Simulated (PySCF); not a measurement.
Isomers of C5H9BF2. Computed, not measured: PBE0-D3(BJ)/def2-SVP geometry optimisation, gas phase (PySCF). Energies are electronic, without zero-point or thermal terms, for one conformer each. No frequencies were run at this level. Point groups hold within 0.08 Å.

Problem. Rank from lowest to highest electronic energy at this level (kcal/mol).
A. `[CH2:1]=[C:2]([CH3:3])[CH2:4][CH2:5][B:6]([F:7])[F:8]` with C1–C2–C4–C5 4°, C2–C4–C5–B6 60°, C4–C5–B6–F7 42°
B. `[F:1][B:2]([F:3])[CH2:4][CH2:5][CH:6]1[CH2:7][CH2:8]1` with F1–B2–C4–C5 -3°, B2–C4–C5–C6 -179°, C4–C5–C6–C7 82°

Solution. A (0.0), B (4.4).

As drawn, the lower has a C=C bond outside aromatic rings, which the higher lacks; the higher has a three-membered ring, which the lower lacks.

```json
{"SMILES": "C=C(C)CCB(F)F", "E (Eh)": "-419.84006", "E rel (kcal/mol)": "0.0", "dipole (D)": "2.06", "point group": "C1", "A, B, C (MHz)": "3473, 1146, 1101"}
{"SMILES": "FB(F)CCC1CC1", "E (Eh)": "-419.83301", "E rel (kcal/mol)": "4.4", "dipole (D)": "1.60", "point group": "C1", "A, B, C (MHz)": "5521, 794.6, 733.8"}
```

Problem. How do the relative energies change in single points at KT2/pcSseg-1 (no added dispersion term) on the same geometries?

Solution. 
```tsv
SMILES	PBE0-D3(BJ)/def2-SVP (kcal/mol)	KT2/pcSseg-1 (kcal/mol)	shift
C=C(C)CCB(F)F	0.0	0.0	0.0
FB(F)CCC1CC1	4.4	7.4	+3.0
```

Each column counts from its own lowest isomer. The order is unchanged; the largest shift is 3.0 kcal/mol.

Wall time of the runs with 17 atoms in the input: KT2/pcSseg-1 NMR shielding (2 runs), 26 to 32 s each; PBE0-D3(BJ)/def2-SVP geometry optimisation (2 runs), 81 s to 1.9 min each. They ran on one thread of Arm Neoverse V2. This isn't a like-for-like benchmark. The hosts were shared, so the times are rough.
